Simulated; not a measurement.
Reactions of `C[C]1(C)[O][AlH]1`.

Program: an electronic-structure code. Geometries: PBE0-D4/def2-TZVP. ΔE: electronic, gas phase. CBS: MP2 limit from def2 TZ/QZ plus the TZ coupled-cluster correction, frozen cores. Functionals use def2-TZVPP. def2 core potentials past Kr. For Se, Sn outer-core shells are correlated without core-valence functions, which leaves a few kJ/mol of doubt a bond. Scalar relativity is left out up to krypton. One conformer a species, not always the lowest.

```
                                                                 reaction  RPA@PBE/def2-TZVPP (kcal/mol)
   `C[C]1(C)[O][AlH]1` + `OC#C[SiH3]` → `COC#C[SiH3]` + `C[CH]1[O][AlH]1`                           11.2
               `C[C]1(C)[O][AlH]1` + `NCN` → `CC(N)N` + `C[CH]1[O][AlH]1`                           -0.1
`C[C]1(C)[O][AlH]1` + `COC(=O)O` → dimethyl carbonate + `C[CH]1[O][AlH]1`                           12.3
  `C[C]1(C)[O][AlH]1` + `[SeH][SnH3]` → `C[Se][SnH3]` + `C[CH]1[O][AlH]1`                            5.4
```

Q: Give the CCSD(T)/CBS values in the same order. (Best estimate.)

A: Computed: 13.3, 0.1, 14.3, 5.9 kcal/mol.

Largest T1 diagnostic: 0.016, for `C[CH]1[O][AlH]1`.

Wall times of runs on species here (6 to 12 atoms): PBE0-D4/def2-TZVPP single point (10 runs), 1.2 to 3.9 s each; PBE0-D4/def2-TZVP vibrational analysis (10 runs), 37 s to 3.5 min each. They ran on 2 to 4 threads of various AMD EPYC, Arm Neoverse and Intel Xeon processors (where recorded). Some hosts were shared, and the program was a development build.
